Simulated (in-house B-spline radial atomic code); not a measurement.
Whole-atom quantities along the 27-electron series, configuration [Ar] 3d9. Breit and QED terms are first order and not part of the total energy; the density at the nucleus is averaged over the nuclear charge. Computed with an all-electron radial atomic-structure program (B-spline basis): Dirac-Hartree-Fock, average of the configuration, finite nuclei.

```
  ion    Z  E/Z² (Eh)  Σ<r²> (bohr²)  n(0)/Z³ (bohr⁻³)  Lamb diamagnetic shielding (ppm)  repulsion over attraction  Breit energy (eV)  self-energy (eV)  vacuum polarisation (eV)  Dirac less non-relativistic energy (Eh)
Bi56+   83    -2.7496        0.53405             4.633                           9445.02                   0.062635             637.55            593.58                    -122.3                                  -1425.9
Po57+   84          ?              ?                 ?                                 ?                          ?                  ?                 ?                         ?                                        ?
At58+   85    -2.7717          0.502            5.0625                           9789.19                   0.060903              691.8             653.8                   -138.85                                 -1591.13
Rn59+   86    -2.7828        0.48696            5.2313                           9964.97                    0.06006             720.18            685.87                   -147.78                                 -1679.25
Fr60+   87     -2.794        0.47253             5.477                           10144.3                   0.059228             749.49            719.36                   -157.41                                 -1771.81
Ra61+   88    -2.8053        0.45867             5.726                           10326.6                   0.058409             779.72            754.33                   -167.63                                  -1868.6
Ac62+   89    -2.8167        0.44536            6.0321                           10512.5                   0.057599             810.91            790.86                    -178.6                                  -1970.1
Th63+   90    -2.8282        0.43256            6.2611                             10701                   0.056806             843.01            828.99                   -190.03                                 -2075.68
Pa64+   91    -2.8398        0.42026            6.6258                           10894.1                   0.056018              876.2            868.86                   -202.51                                 -2186.84
 U65+   92    -2.8515        0.40842            6.8536                           11089.5                   0.055248              910.3             910.5                   -215.36                                 -2302.05
Np66+   93    -2.8634        0.39702            7.2838                           11290.6                    0.05448             945.61            954.11                   -229.59                                 -2423.72
Pu67+   94    -2.8753        0.38604            7.5426                           11493.8                    0.05373             981.86             999.7                   -244.14                                 -2549.57
Am68+   95          ?              ?                 ?                                 ?                          ?                  ?                 ?                         ?                                        ?
Cm69+   96    -2.8999        0.36526            8.4237                           11916.5                   0.052244            1058.03           1097.29                   -277.17                                  -2820.7
Bk70+   97    -2.9124        0.35542            8.8749                           12134.5                   0.051515            1097.88            1149.4                   -295.25                                 -2965.28
Cf71+   98     -2.925        0.34593            9.3268                           12357.2                   0.050795            1138.96           1203.82                   -314.44                                 -3116.16
Es72+   99    -2.9379        0.33676            9.8307                           12585.4                   0.050081            1181.35           1260.68                   -335.01                                 -3273.97
Fm73+  100    -2.9509        0.32791            10.335                           12818.7                   0.049376            1225.04           1320.14                   -356.84                                 -3438.62
Md74+  101    -2.9642        0.31936            10.906                           13058.2                   0.048677            1270.15           1382.37                    -380.3                                 -3610.91
No75+  102    -2.9777        0.31109            11.517                           13303.9                   0.047983             1316.7           1447.56                   -405.38                                 -3790.95
Lr76+  103          ?              ?                 ?                                 ?                          ?                  ?                 ?                         ?                                        ?
Rf77+  104    -3.0054        0.29537            12.802                           13814.1                   0.046616            1414.27           1587.65                   -460.61                                  -4175.1
Db78+  105    -3.0196        0.28789            13.545                           14080.3                    0.04594            1465.47           1663.12                   -491.32                                  -4380.5
Sg79+  106    -3.0341        0.28064             14.34                             14354                   0.045268            1518.35           1742.62                   -524.23                                 -4595.16
Bh80+  107    -3.0489        0.27363            15.193                           14635.9                     0.0446            1572.98           1826.46                   -559.51                                 -4819.52
Hs81+  108    -3.0641        0.26683            16.138                           14926.8                   0.043935            1629.47           1913.84                   -597.52                                 -5054.33
```

Question: Fill in the row of Po57+.

Answer: E/Z² (Eh): -2.7606; Σ<r²> (bohr²): 0.51768; n(0)/Z³ (bohr⁻³): 4.8286; Lamb diamagnetic shielding (ppm): 9615.63; repulsion over attraction: 0.061762; Breit energy (eV): 664.25; self-energy (eV): 623.05; vacuum polarisation (eV): -130.3; Dirac less non-relativistic energy (Eh): -1506.55.

Question: Fill in the row of Am68+.

Answer: E/Z² (Eh): -2.8875; Σ<r²> (bohr²): 0.37546; n(0)/Z³ (bohr⁻³): 7.9263; Lamb diamagnetic shielding (ppm): 11702.4; repulsion over attraction: 0.052985; Breit energy (eV): 1019.32; self-energy (eV): 1047.4; vacuum polarisation (eV): -259.98; Dirac less non-relativistic energy (Eh): -2681.83.

Question: Fill in the row of Lr76+.

Answer: E/Z² (Eh): -2.9914; Σ<r²> (bohr²): 0.3031; n(0)/Z³ (bohr⁻³): 12.108; Lamb diamagnetic shielding (ppm): 13555.2; repulsion over attraction: 0.047298; Breit energy (eV): 1364.68; self-energy (eV): 1515.89; vacuum polarisation (eV): -431.93; Dirac less non-relativistic energy (Eh): -3978.56.

Question: With what power of Z does the column «self-energy (eV)» change over this range?

Answer: A fit of the logarithm of its size against log Z from Z = 83 to 108 has slope 4.44. One-loop self-energy scales as Z⁴F(Zα), where F varies slowly.

Run times: 52 timed runs behind this took 0.03 to 0.89 s of wall time each (median 0.23 s), on one thread (processor not recorded).
